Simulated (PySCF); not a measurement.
Numbering as in the mapped SMILES `[O:1]=[C:2]1[CH2:3][O:4][C@H:5]1[O:6][C:7]([F:8])([F:9])[F:10]`. Each H is labelled by its parent atom. Ha(C3) is cis to O6 on the ring; Hb(C3) is trans to O6 on the ring.

Geometry: GFN2-xTB; GIAO shifts from PySCF 2.14.0 with density-fitted response routines, gas phase, non-relativistic, averaged over equivalent atoms.

At KT3/pcSseg-1 (185 basis functions, of the order of 90 core-seconds):
```json
{"atoms": "O1", "δ (ppm)": "606.6"}
{"atoms": "O6", "δ (ppm)": "168.3"}
{"atoms": "O4", "δ (ppm)": "83.2"}
{"atoms": "C2", "δ (ppm)": "185.8"}
{"atoms": "C7", "δ (ppm)": "128.0"}
{"atoms": "C5", "δ (ppm)": "115.7"}
{"atoms": "C3", "δ (ppm)": "91.6"}
{"atoms": "F8/F9/F10", "δ (ppm)": "-95.9"}
{"atoms": "H(C5)", "δ (ppm)": "6.65"}
{"atoms": "Ha(C3)", "δ (ppm)": "5.81"}
{"atoms": "Hb(C3)", "δ (ppm)": "5.56"}
```

δ = σ(ref) − σ, references computed at the same level: ¹⁷O (330.79 ppm) against H2O; ¹³C (184.72 ppm), ¹H (31.76 ppm) against TMS; ¹⁹F (142.37 ppm) vs CFCl3.

**Question.** Predict the values at PBE0/pcSseg-1 on the same geometry.

**Answer.** 
```
    atoms  δ at PBE0/pcSseg-1  change
       O1               670.5   +63.9
       O6               163.8    -4.5
       O4                69.5   -13.7
       C2               199.7   +13.9
       C7               130.4    +2.4
       C5               117.1    +1.4
       C3                93.9    +2.3
F8/F9/F10               -74.4   +21.5
    H(C5)                6.52   -0.13
   Ha(C3)                5.79   -0.02
   Hb(C3)                5.55   -0.01
```

δ = σ(ref) − σ, references computed at the same level: ¹⁷O (σ = 336.08 ppm) vs H2O; ¹³C (σ = 186.93 ppm) and ¹H (σ = 31.72 ppm) vs TMS; CFCl3 for ¹⁹F (σ = 170.95 ppm).

The largest change is at O1 (ketone oxygen). Cost: 185 basis functions, roughly 80 core-seconds. The order of the carbon signals is the same at both levels.

Unscaled 19F shifts against computed CFCl3 carry errors that often reach 10 to 50 ppm. Unscaled 17O shifts of doubly bonded oxygen tend to come out too high, by tens of ppm or more. Experimental scales use liquid or dissolved standards, which lie at an offset from isolated H2O (liquid H2O: subtract about 36 ppm).
